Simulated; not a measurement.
Bk V, configuration [Xe] 4f14 5d10 5f7 6p6 7p2 (not the ground configuration). Calculated with a radial shooting solver on a logarithmic mesh with Libxc functionals: scalar-relativistic Kohn-Sham, SCAN, spin-polarised, spherical densities, finite nucleus; open shells are filled with parallel spins first (spin-orbit coupling, left out, can overturn this in heavy ions); meta-GGA in the generalised Kohn-Sham scheme; Fermi nuclear charge, rms radius 5.82 fm (estimated from 0.836 A^(1/3) + 0.57 fm).

Unscreened Slater integrals over Kohn-Sham orbitals (hartree). They are taken over the spin-up orbitals.

F0(7p,7p): 0.28011
F2(7p,7p): 0.15772
F0(7p,5f): 0.35540
F2(7p,5f): 0.077532
G2(7p,5f): 0.019949
G4(7p,5f): 0.018534
F0(7p,6p): 0.34095
F2(7p,6p): 0.10705
G0(7p,6p): 0.018699
G2(7p,6p): 0.027180
F0(7p,5d): 0.36394
F2(7p,5d): 0.057998
G1(7p,5d): 0.011950
G3(7p,5d): 0.012582
F0(5f,5f): 0.85351
F2(5f,5f): 0.43369
F4(5f,5f): 0.28631
F6(5f,5f): 0.21132
F0(5f,6p): 0.67249
F2(5f,6p): 0.29948
G2(5f,6p): 0.18144
G4(5f,6p): 0.13850
F0(5f,5d): 0.96826
F2(5f,5d): 0.47495
F4(5f,5d): 0.31060
G1(5f,5d): 0.57333
G3(5f,5d): 0.35674
G5(5f,5d): 0.25558
F0(6p,6p): 0.59321
F2(6p,6p): 0.32896
F0(6p,5d): 0.71574
F2(6p,5d): 0.24804
G1(6p,5d): 0.071223
G3(6p,5d): 0.069391
F0(5d,5d): 1.1490
F2(5d,5d): 0.60991
F4(5d,5d): 0.41690

Derived for the open shells (J is the average intra-shell exchange parameter used in DFT+U). 5f: F4/F2 = 0.660, F6/F2 = 0.487, J = (286 F2 + 195 F4 + 250 F6)/6435 = 0.03616 hartree. 7p: J = F2/5 = 0.03154 hartree.

Cost: the calculation behind this needed 0.41 s of wall time on one thread (processor not recorded).
